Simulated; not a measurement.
A set of 12 reactions (substitution), with CCSD(T)/CBS values in kJ/mol:

```csv
reaction,ΔE
`C#C[Si](C#C)(C#C)C#C` + `[SiH3]S` → `C#CS[SiH3]` + `C#C[SiH](C#C)C#C`,75.7
`C[SiH](N)[GeH2][NH2]` + `[SiH3][NH][GeH3]` → `C[N]([SiH3])[GeH3]` + `N[SiH2][GeH2][NH2]`,90.6
`SCC1BS1` + `F[SiH]1CN1` → `F[SiH]1CN1CS` + `B1CS1`,19.7
`C[SiH2]SSC` + `[OH][Zr]([F])([F])[Br]` → `C[O][Zr]([F])([F])[Br]` + `CSS[SiH3]`,91.4
`[AlH2][CH2][AlH2]` + `N=CO` → `O/C=N/[CH2][AlH2]` + `[AlH3]`,112.2
`C#C[Si](C#C)(C#C)C#C` + `SS` → `C#CSS` + `C#C[SiH](C#C)C#C`,71.6
`CC[O][SbH][CH3]` + `C[NH][AlH2]` → `CC[N](C)[AlH2]` + `[CH3][SbH][OH]`,-15.6
`CCCS` + `F[SiH]1CN1` → `F[SiH]1CN1CS` + `CC`,12.1
`CC[SiH2][SnH3]` + `[OH][InH][Cl]` → `CC[O][InH][Cl]` + `[SiH3][SnH3]`,75.6
`CCCCC(C)CC` + `CC[TeH]` → `CC[Te]C` + `CCCCCCC`,-8.8
`NC([SiH3])[SiH2]Cl` + H–F → `FC([SiH3])[SiH2]Cl` + NH₃,34.9
`CCCCC(C)CC` + `[CH3][SnH]([F])[SH]` → `C[S][SnH]([CH3])[F]` + `CCCC(C)CC`,14.2
```

Computed with an electronic-structure code on PBE0-D4/def2-TZVP structures; ΔE is electronic, products minus reactants. CCSD(T)/CBS is the MP2 limit (def2-TZVPP, def2-QZVPP) plus CCSD(T) − MP2 in def2-TZVPP, frozen cores. This one scheme is used for every species. DFT in def2-TZVPP. B3LYP here is the variant with VWN-RPA as its local correlation; programs differ in this. def2 core potentials past Kr. For Br, Ge, In, Sb, Sn, Te, Zr outer-core shells are correlated without core-valence functions, which leaves a few kJ/mol of doubt a bond. Scalar relativity is left out up to krypton. Each species was taken in one conformer, which may not be the lowest.

Give the mean, mean absolute and largest difference (level minus CCSD(T)/CBS, kJ/mol) for: ωB97M-V, PBE, r2SCAN, PBE0, B3LYP, HF/def2-TZVPP, MP2/def2-TZVPP, CCSD/def2-TZVPP, CCSD(T)/def2-TZVPP, HF/def2-QZVPP, MP2/def2-QZVPP, SCS-MP2/def2-QZVPP, HF/CBS(def2), MP2/CBS(def2). (An estimate is asked.)

The calculation gave: 
```tsv
level	mean	mean absolute	largest
ωB97M-V	-1.0	2.9	-9.0
PBE	-8.0	8.0	-21.6
r2SCAN	-4.1	4.9	-14.2
PBE0	-4.7	4.7	-14.5
B3LYP	-7.8	8.9	-23.2
HF/def2-TZVPP	-4.7	8.2	-23.5
MP2/def2-TZVPP	1.3	2.3	9.2
CCSD/def2-TZVPP	-0.5	3.2	-6.6
CCSD(T)/def2-TZVPP	-0.8	2.6	-6.3
HF/def2-QZVPP	-4.7	8.4	-23.7
MP2/def2-QZVPP	1.8	2.7	10.0
SCS-MP2/def2-QZVPP	-0.8	1.5	-4.3
HF/CBS(def2)	-4.7	8.4	-23.7
MP2/CBS(def2)	2.1	3.7	10.7
```

The largest T1 diagnostic in the set is 0.016, for `B1CS1` (customary mark 0.02).

CCSD(T)/CBS is a level of theory with its own doubt, and the functionals carry their triple-zeta basis error, so these figures describe this set and don't rank the functionals.

Wall times of runs on species here (2 to 26 atoms): PBE0-D4/def2-TZVPP single point (43 runs), 0.15 to 20 s each on 2 to 6 threads, plus one NVIDIA H100 GPU for 10 of the runs; wB97M-V/def2-TZVPP single point (43 runs), 0.55 to 39 s each on 2 to 6 threads, plus one NVIDIA H100 GPU for 10 of the runs; PBE0-D4/def2-TZVP relaxation (43 runs), 0.76 s to 3 min each on 2 to 6 threads, plus one NVIDIA H100 GPU for 11 of the runs; PBE0-D4/def2-TZVP vibrational analysis (31 runs), 1.2 s to 9.5 min each on 2 to 4 threads, plus one NVIDIA H100 GPU for 4 of the runs. They ran on various AMD EPYC, Arm Neoverse and Intel Xeon processors (where recorded). Some hosts and some GPUs were shared with other jobs. The program was a development build.
